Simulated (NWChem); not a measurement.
```csv
,SMILES,formula,geometry optimised at
A,[NH2][Mg][NH2],MgN2H4,PBE0/def2-SVP
B,[Cl][GaH2],GaH2Cl,B3LYP/6-31G* (spherical d)
C,[AlH2][O][SiH3],AlSiH5O,B3LYP/6-31G* (spherical d)
D,[OH][Ag]<-[OH2],AgH3O2,PBE0/def2-SVP
```

Task: Rank by dipole moment, lowest first, as NWChem gives it at PBE/def2-TZVP; def2 core potentials past Kr. Flexible species stand in one conformer each, which need not be the lowest.

Result: A (0.00 D), C (0.46 D), B (1.95 D), D (6.54 D)
